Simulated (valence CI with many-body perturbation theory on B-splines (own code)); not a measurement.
Sg XCIII: electric-dipole lines

Level of theory: configuration interaction combined with many-body perturbation theory (CI+MBPT): four valence electrons over a frozen Dirac-Fock core [Ne], radial functions for each j: 11 s, 11 p, 9 d, 7 f, 5 g, 2 h, 1 i, with the one-electron correlation potential Σ1, the two-electron term Σ2, the three-electron term Σ3, Breit, model QED; selected CI, second order for the rest (own B-spline code, finite nucleus).

The last digits are not significant, and no measured levels were compared; by estimate large intervals hold to a few tenths of a per cent, small ones and those within an open d or f shell to about a per cent.

Lines 201 to 250 of 274 in falling wavelength, among levels below 5696.0 eV, chosen from the strongest by gf and those to the six lowest levels. Wavelengths and rates use the calculated energies. Electric multipoles are in the length gauge, E1 and E2 with the static RPA response of the core. Weak lines are less certain than strong ones. Lines between different terms over intervals too small for the method are left out, as are lines whose strength nearly cancels. The highest levels of a list are the least certain.

Levels are named by their leading jj configuration (3d3/2^4 stands for four electrons in 3d with j = 3/2), which in mixed levels can hold well under half, so a name can repeat and another be missing. Letters in brackets count levels of one name in rising energy.

| λ vac (Å) | Upper | Lower | A (s⁻¹) | S (a.u.) with core polarisation | S without |
| --- | --- | --- | --- | --- | --- |
| 4.734 | (3s^2 3p1/2 3d3/2) J=1 | (3s^2 3p1/2^2) J=0 | 1.72e+14 | 2.71e-02 | 2.74e-02 |
| 4.733 | (3s 3p1/2 3d3/2^2) J=1 [b] | (3s 3p1/2^2 3d3/2) J=1 | 1.17e+14 | 1.84e-02 | 1.86e-02 |
| 4.732 | (3s^2 3d3/2 3d5/2) J=1 | (3s^2 3p1/2 3d5/2) J=2 | 1.41e+14 | 2.22e-02 | 2.24e-02 |
| 4.722 | (3s 3p1/2 3d3/2^2) J=2 [b] | (3s 3p1/2^2 3d3/2) J=1 | 3.17e+13 | 8.25e-03 | 8.34e-03 |
| 4.710 | (3s 3p1/2 3p3/2 3d3/2) J=2 [e] | (3s 3p1/2^2 3p3/2) J=2 | 5.04e+13 | 1.30e-02 | 1.31e-02 |
| 4.695 | (3s 3p1/2 3p3/2 3d3/2) J=1 [d] | (3s 3p1/2^2 3p3/2) J=2 | 1.19e+12 | 1.82e-04 | 1.84e-04 |
| 4.665 | (3s 3p1/2 3p3/2 3d3/2) J=2 [f] | (3s^2 3p1/2 3d3/2) J=2 | 6.36e+13 | 1.59e-02 | 1.61e-02 |
| 4.658 | (3s 3p1/2 3p3/2 3d3/2) J=2 [f] | (3s 3p1/2^2 3p3/2) J=1 | 1.06e+10 | 2.63e-06 | 2.61e-06 |
| 4.602 | (3s 3p1/2 3p3/2 3d3/2) J=2 [f] | (3s 3p1/2^2 3p3/2) J=2 | 2.47e+12 | 5.93e-04 | 5.99e-04 |
| 4.589 | (3s^2 3d3/2^2) J=0 [b] | (3s 3p1/2^2 3p3/2) J=1 | 1.27e+12 | 6.08e-05 | 6.14e-05 |
| 4.243 | (3s 3p1/2 3p3/2 3d5/2) J=2 [a] | (3s^2 3p1/2 3d3/2) J=2 | 5.68e+09 | 1.07e-06 | 1.08e-06 |
| 4.237 | (3s 3p1/2 3p3/2 3d5/2) J=2 [a] | (3s 3p1/2^2 3p3/2) J=1 | 8.77e+10 | 1.65e-05 | 1.66e-05 |
| 4.222 | (3s 3p1/2 3p3/2 3d5/2) J=3 [a] | (3s^2 3p1/2 3d3/2) J=2 | 6.72e+09 | 1.75e-06 | 1.77e-06 |
| 4.199 | (3s 3p1/2 3p3/2 3d5/2) J=3 [b] | (3s^2 3p1/2 3d3/2) J=2 | 1.15e+09 | 2.93e-07 | 2.96e-07 |
| 4.191 | (3s 3p1/2 3p3/2 3d5/2) J=1 [a] | (3s^2 3p1/2 3d3/2) J=2 | 1.26e+11 | 1.37e-05 | 1.39e-05 |
| 4.190 | (3s 3p1/2 3p3/2 3d5/2) J=2 [a] | (3s 3p1/2^2 3p3/2) J=2 | 4.91e+11 | 8.92e-05 | 9.02e-05 |
| 4.185 | (3s 3p1/2 3p3/2 3d5/2) J=1 [a] | (3s 3p1/2^2 3p3/2) J=1 | 5.87e+11 | 6.36e-05 | 6.44e-05 |
| 4.179 | (3s 3p1/2 3p3/2 3d5/2) J=2 [b] | (3s^2 3p1/2 3d3/2) J=2 | 5.63e+11 | 1.01e-04 | 1.02e-04 |
| 4.173 | (3s 3p1/2 3p3/2 3d5/2) J=2 [b] | (3s 3p1/2^2 3p3/2) J=1 | 3.30e+11 | 5.93e-05 | 5.99e-05 |
| 4.170 | (3s 3p1/2 3p3/2 3d5/2) J=3 [a] | (3s 3p1/2^2 3p3/2) J=2 | 2.05e+11 | 5.13e-05 | 5.19e-05 |
| 4.169 | (3s 3p1/2 3p3/2 3d5/2) J=3 [c] | (3s^2 3p1/2 3d3/2) J=2 | 3.90e+10 | 9.76e-06 | 9.87e-06 |
| 4.158 | (3s 3p1/2 3p3/2 3d5/2) J=1 [b] | (3s^2 3p1/2 3d3/2) J=2 | 4.18e+09 | 4.45e-07 | 4.52e-07 |
| 4.154 | (3s^2 3p3/2 3d5/2) J=2 | (3s^2 3p1/2 3p3/2) J=2 | 2.34e+11 | 4.15e-05 | 4.19e-05 |
| 4.152 | (3s 3p1/2 3p3/2 3d5/2) J=1 [b] | (3s 3p1/2^2 3p3/2) J=1 | 1.33e+11 | 1.41e-05 | 1.43e-05 |
| 4.147 | (3s 3p1/2 3p3/2 3d5/2) J=3 [b] | (3s 3p1/2^2 3p3/2) J=2 | 2.35e+09 | 5.79e-07 | 5.87e-07 |
| 4.140 | (3s 3p1/2 3p3/2 3d5/2) J=1 [a] | (3s 3p1/2^2 3p3/2) J=2 | 9.71e+09 | 1.02e-06 | 1.03e-06 |
| 4.136 | (3s^2 3p3/2 3d5/2) J=2 | (3s^2 3p1/2 3p3/2) J=1 | 5.44e+09 | 9.50e-07 | 9.63e-07 |
| 4.133 | (3s 3p1/2 3p3/2 3d5/2) J=2 [c] | (3s^2 3p1/2 3d3/2) J=2 | 2.27e+10 | 3.96e-06 | 4.00e-06 |
| 4.129 | (3s 3p1/2 3p3/2 3d5/2) J=3 [d] | (3s^2 3p1/2 3d3/2) J=2 | 4.67e+08 | 1.14e-07 | 1.14e-07 |
| 4.128 | (3s 3p1/2 3p3/2 3d5/2) J=2 [b] | (3s 3p1/2^2 3p3/2) J=2 | 5.33e+11 | 9.25e-05 | 9.35e-05 |
| 4.128 | (3s 3p1/2 3p3/2 3d5/2) J=1 [c] | (3s^2 3p1/2 3d3/2) J=2 | 3.46e+10 | 3.60e-06 | 3.63e-06 |
| 4.127 | (3s 3p1/2 3p3/2 3d5/2) J=2 [c] | (3s 3p1/2^2 3p3/2) J=1 | 1.94e+11 | 3.37e-05 | 3.41e-05 |
| 4.122 | (3s 3p1/2 3p3/2 3d5/2) J=1 [c] | (3s 3p1/2^2 3p3/2) J=1 | 5.45e+10 | 5.65e-06 | 5.72e-06 |
| 4.118 | (3s 3p1/2 3p3/2 3d5/2) J=3 [c] | (3s 3p1/2^2 3p3/2) J=2 | 8.21e+11 | 1.98e-04 | 2.00e-04 |
| 4.117 | (3s 3p1/2 3p3/2 3d5/2) J=0 | (3s 3p1/2^2 3p3/2) J=1 | 2.16e+12 | 7.46e-05 | 7.54e-05 |
| 4.114 | (3s^2 3p3/2 3d5/2) J=3 | (3s^2 3p1/2 3p3/2) J=2 | 7.20e+09 | 1.73e-06 | 1.74e-06 |
| 4.108 | (3s 3p1/2 3p3/2 3d5/2) J=1 [b] | (3s 3p1/2^2 3p3/2) J=2 | 3.68e+11 | 3.78e-05 | 3.82e-05 |
| 4.104 | (3s 3p1/2 3p3/2 3d5/2) J=2 [d] | (3s^2 3p1/2 3d3/2) J=2 | 1.23e+10 | 2.09e-06 | 2.12e-06 |
| 4.098 | (3s 3p1/2 3p3/2 3d5/2) J=2 [d] | (3s 3p1/2^2 3p3/2) J=1 | 1.82e+11 | 3.09e-05 | 3.12e-05 |
| 4.089 | (3s^2 3p3/2 3d5/2) J=1 | (3s^2 3p1/2 3p3/2) J=2 | 3.55e+11 | 3.59e-05 | 3.63e-05 |
| 4.083 | (3s 3p1/2 3p3/2 3d5/2) J=2 [c] | (3s 3p1/2^2 3p3/2) J=2 | 7.00e+10 | 1.18e-05 | 1.19e-05 |
| 4.079 | (3s 3p1/2 3p3/2 3d5/2) J=3 [d] | (3s 3p1/2^2 3p3/2) J=2 | 2.01e+10 | 4.72e-06 | 4.77e-06 |
| 4.078 | (3s 3p1/2 3p3/2 3d5/2) J=1 [c] | (3s 3p1/2^2 3p3/2) J=2 | 1.11e+10 | 1.12e-06 | 1.13e-06 |
| 4.072 | (3s^2 3p3/2 3d5/2) J=1 | (3s^2 3p1/2 3p3/2) J=1 | 1.96e+10 | 1.96e-06 | 1.98e-06 |
| 4.056 | (3s^2 3d3/2 3d5/2) J=3 | (3s^2 3p1/2 3d3/2) J=2 | 5.55e+07 | 1.28e-08 | 1.34e-08 |
| 4.055 | (3s 3p1/2 3p3/2 3d5/2) J=2 [d] | (3s 3p1/2^2 3p3/2) J=2 | 3.25e+11 | 5.35e-05 | 5.41e-05 |
| 4.039 | (3s^2 3d3/2 3d5/2) J=2 | (3s^2 3p1/2 3d3/2) J=2 | 5.15e+10 | 8.38e-06 | 8.47e-06 |
| 4.033 | (3s^2 3d3/2 3d5/2) J=2 | (3s 3p1/2^2 3p3/2) J=1 | 3.30e+10 | 5.34e-06 | 5.39e-06 |
| 4.030 | (3s^2 3d3/2 3d5/2) J=1 | (3s^2 3p1/2 3d3/2) J=2 | 1.29e+10 | 1.25e-06 | 1.26e-06 |
| 4.025 | (3s^2 3d3/2 3d5/2) J=1 | (3s 3p1/2^2 3p3/2) J=1 | 5.90e+09 | 5.70e-07 | 5.75e-07 |

Timing: the calculation behind this took 3.4 min on one thread of Arm Neoverse V1. The host was shared with other jobs, which can slow a run.
